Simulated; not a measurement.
Values are calculated unless marked as measured or tabulated.
Question: The mean radii <r> (bohr) of the occupied orbitals of an atom or ion are listed with their occupations. Code: a radial shooting solver on a logarithmic mesh with Libxc functionals. Model: Dirac Kohn-Sham, BLYP, spin-unpolarised, spherical densities, finite nucleus; Fermi nuclear charge, rms radius of each element as measured or else 0.836 A^(1/3) + 0.57 fm.

orbital  occ.       <r>
1s1/2       2  0.009487
2s1/2       2   0.03886
2p1/2       2   0.02992
2p3/2       4   0.04369
3s1/2       2    0.1034
3p1/2       2   0.09523
3p3/2       4    0.1198
3d3/2       4    0.1020
3d5/2       6    0.1085
4s1/2       2    0.2219
4p1/2       2    0.2170
4p3/2       4    0.2615
4d3/2       4    0.2527
4d5/2       6    0.2644
4f5/2       6    0.2434
4f7/2       8    0.2488
5s1/2       2    0.4378
5p1/2       2    0.4436
5p3/2       4    0.5302
5d3/2       4    0.5583
5d5/2       6    0.5837
6s1/2       2    0.8860
6p1/2       2    0.9396
5f5/2       6    0.6667
5f7/2       8    0.6825
6p3/2       4     1.165
6d3/2       4     1.472
6d5/2       6     1.578
7p1/2       2     2.596
7p3/2       2     3.681

Name the element and its charge. Open shells, if any, fill j = l - 1/2 first.

Answer: Z = 114, flerovium, charge 0: Fl in [Rn] 5f14 6d10 7p4. The 1s radius gives Z: for a bare nucleus <r> = (2 gamma + 1)/(2Z) with gamma = sqrt(1 - (Z/c)^2), 0.009254 bohr for Z = 114, and screening makes it slightly larger (0.009487 here). The occupations add up to 114, and the charge is Z minus that.

Run time: the run behind this needed 0.28 s of wall time on one thread of Arm Neoverse N1. The host was shared with other jobs.
